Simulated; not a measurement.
A made-up structure of CH3F2Si (charge +1), closed shell:

```
7
angstrom
F -0.9335 -1.4398 0.3899
C 0.1383 -0.8499 0.1286
F 1.4870 1.1096 -0.4051
Si -0.0966 0.7073 -0.1090
H 1.1449 -1.3095 0.0590
H -0.6806 1.1248 1.3024
H -1.0595 0.6575 -1.3658
```

It is relaxed with PBE-D4/def2-SVP and then PBE0-D4/def2-TZVP. Atoms count as bonded within 1.22 times the sum of their covalent radii (H–H: 0.88 Å). The end point is not checked to be a true minimum.

Problem. Does its bonding change? (Judge from chemistry; the calculation decides.)

Solution. Computed: No: no bond forms or breaks.

Where it ends: The first stage lowers the energy by 2.08 eV in 8 steps. It ends as CH₃F₂Si ([F][CH][SiH2][F]), total charge +1:
```
7
angstrom
F -0.8418 -1.7712 0.4331
C 0.1414 -1.0502 0.1626
F 1.3595 1.3590 -0.4304
Si -0.1009 0.8736 -0.1373
H 1.0813 -1.6240 0.1234
H -0.6437 1.3225 1.1597
H -0.9957 0.8901 -1.3111
```

Labels in which every atom is bracketed show which atoms are joined, not bond orders.

For scale, one of the runs: PBE0-D4/def2-TZVP relaxation, 148 basis functions, launched by `dft run in.yaml --threads 2 --pin off --events-out ev --progress --plain --max-ram 4352MiB`. The run took about 17 s on 2 CPU threads of an Intel Xeon 6975P-C (shared host).
